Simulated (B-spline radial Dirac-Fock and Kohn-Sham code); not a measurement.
Subshell cross sections of Bk⁺, photon energy 422 eV

System: berkelium as Bk⁺ in the configuration 1s2 2s2 2p6 3s2 3p6 3d10 4s2 4p6 4d10 4f14 5s2 5p6 5d10 5f8 6s2 6p6 7s2 (not the ground configuration).

Level of theory: Dirac-Hartree-Slater photoionisation with all multipoles and Dirac-Fock thresholds; an atomic code on a B-spline grid. The asymmetry parameter β is from the dipole term alone. Kinetic energies are from the vacuum level. Open shells are spread statistically over j, without multiplet splitting.

| subshell | electrons | binding (eV) | kinetic (eV) | σ (kb) | β |
| --- | --- | --- | --- | --- | --- |
| 5p1/2 | 2 | 346.6 | 75.36 | 59.4 | 0.85 |
| 5p3/2 | 4 | 269.0 | 153.0 | ? | ? |
| 5d3/2 | 4 | 153.3 | 268.7 | 89.1 | -0.83 |
| 5d5/2 | 6 | 141.6 | 280.4 | 161 | -0.37 |
| 5f5/2 | 3.43 | 20.25 | 401.8 | 111 | 0.12 |
| 5f7/2 | 4.57 | 18.67 | 403.3 | 152 | 0.19 |
| 6s | 2 | 74.83 | 347.2 | 14.5 | 0.90 |
| 6p1/2 | 2 | 49.40 | 372.6 | 9.75 | 0.00 |
| 6p3/2 | 4 | 36.04 | 386.0 | 35.0 | 0.27 |
| 7s | 2 | 12.07 | 409.9 | 1.88 | 1.01 |

Question: What are σ and β for 5p3/2?

Answer: σ = 182 kb, the largest of all subshells and 22 % of the total, and β = -0.35.

Values without a named source are computed, but for edge energies of neutral atoms, which are taken from tables.
